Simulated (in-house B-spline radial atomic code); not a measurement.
Configurations of Np VII (Np6+), with energies counted from [Rn] 5f1. Computed with an all-electron radial atomic-structure program (B-spline basis): Dirac-Hartree-Fock, average of configuration, Fermi nucleus of rms radius 5.74355 fm. Energies include first-order Breit, QED and recoil terms.

Occupations are held fixed; configurations that lie above the ionisation limit could autoionise.

```
                 configuration  E - E(ref) (eV)  highest orbital  its <r> (bohr)
                      [Rn] 7g1           65.959            7g7/2           8.355
                     [Rn] 10p1           66.221           10p3/2           10.21
[Xe] 4f14 5d10 5f1 6s2 6p5 8d1           71.952            8d5/2            6.07
[Xe] 4f14 5d10 5f1 6s2 6p5 9g1           85.848            9g7/2           15.04
[Xe] 4f14 5d9 5f1 6s2 6p6 10s1           175.02           10s1/2           9.221
 [Xe] 4f14 5d9 5f1 6s2 6p6 8g1           179.62            8g7/2            11.4
```

(1) Order these further configurations by energy, lowest first.
A. [Rn] 10f1
B. [Rn] 9d1
C. [Xe] 4f14 5d9 5f2 6s2 6p6
D. [Rn] 6f1
E. [Xe] 4f14 5d9 5f1 6s2 6p6 10p1

(2) How far above the reference does [Xe] 4f14 5d9 5f1 6s2 6p6 6g1 lie?

## Answers

(1) D (43.711 eV), B (64.251 eV), A (70.683 eV), C (109.12 eV), E (176.51 eV).

(2) 171.09 eV; its least bound orbital is 6g7/2 with <r> = 5.684 bohr.

Run times: 13 timed runs behind this took 1.4 to 2.6 s of wall time each (median 1.8 s), on one thread (processor not recorded).
